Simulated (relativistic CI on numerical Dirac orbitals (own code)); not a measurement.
Radial parameters of Fl³⁹⁺

These numbers are calculated, not measured: Dirac-Coulomb-Breit CI, separate exchange-only KLI orbitals for each configuration, QED by a radiative potential, unscaled Slater integrals (own radial code, finite nucleus).

Slater integrals F^k, G^k are unscaled and averaged over j, outside the closed core [Kr] 4d10 4f14; ζ comes from projecting the Hamiltonian with its Breit term on Σ l·s of the shell.

- 5s²5p⁶5d⁷: F^2(5d,5d) = 201440, F^4(5d,5d) = 139650, ζ(5d) = 138330 cm⁻¹; <r>(5d) = 0.5123, <r^2>(5d) = 0.2956 (bohr units).
- 5s²5p⁶5d⁶5f: F^2(5d,5d) = 201450, F^4(5d,5d) = 139660, ζ(5d) = 138550, F^2(5d,5f) = 194110, F^4(5d,5f) = 133220, G^1(5d,5f) = 238240, G^3(5d,5f) = 154430, G^5(5d,5f) = 113580, ζ(5f) = 26038 cm⁻¹; <r>(5d) = 0.5122, <r^2>(5d) = 0.2955, <r>(5f) = 0.5356, <r^2>(5f) = 0.3254 (bohr units).
- 5s²5p⁵5d⁸: ζ(5p) = 1.4809e+06, F^2(5d,5d) = 201510, F^4(5d,5d) = 139700, F^2(5p,5d) = 206870, G^1(5p,5d) = 251050, G^3(5p,5d) = 161040, ζ(5d) = 138870 cm⁻¹; <r>(5p) = 0.4695, <r^2>(5p) = 0.248, <r>(5d) = 0.5121, <r^2>(5d) = 0.2953 (bohr units).

(1) Give the Racah parameters of the d shell in 5s²5p⁶5d⁷.

Averages of the first 10 configurations, taken without configuration mixing, which lowers the lowest level and can move excited configurations by several eV; other configurations of the list can lie among them:

```
Configuration  Parity  States  Average energy above the lowest level (eV)
    5s²5p⁶5d⁷    even     120                                        55.6
  5s²5p⁶5d⁶5f     odd    2940                                       297.3
    5s²5p⁵5d⁸     odd     270                                       358.6
    5s²5p⁴5d⁹    even     150                                       664.5
  5s²5p⁶5d⁶5g    even    3780                                       526.3
  5s²5p⁶5d⁶6s    even     420                                       347.5
     5s5p⁶5d⁸    even      90                                       665.5
5s²5p⁶5d⁵5f6s     odd    7056                                       590.4
  5s²5p⁶5d⁶6p     odd    1260                                       482.7
 5s²5p⁶5d⁵6s²    even     252                                       643.6
```

Answers

(1) B = F²/49 − 5F⁴/441 = 2528 cm⁻¹ and C = 35F⁴/441 = 11084 cm⁻¹.

Cost: the calculation behind this took 2.9 s of wall time on one thread (processor not recorded).
